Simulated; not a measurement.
CH3N, SMILES `[CH]N` (charge 0, multiplicity 3).

Cartesian coordinates (Å):
SMILES: [CH]N
```xyz
5

C      0.7883    -0.1169     0.3547
N     -0.4660     0.0580    -0.1486
H      1.7119    -0.0729    -0.2226
H     -0.9628     0.8851     0.1576
H     -1.0714    -0.7533    -0.1411
```
Charge 0, spin multiplicity 3.

**Question.** Give the CASSCF energy and the corrected energy for frozen-core fic-MRCISD+Q@CASSCF(2e,2o)/cc-pVTZ // PBE0-D3(BJ)/def2-TZVP.

**Answer.** 
The CASSCF energy is -93.9883 Ha, the same as ROHF, since a triplet with two electrons in two orbitals has natural occupations of 1.00, 1.00 by construction. The corrected energy comes out as -94.3519 Ha and the weight of the reference is 0.910.
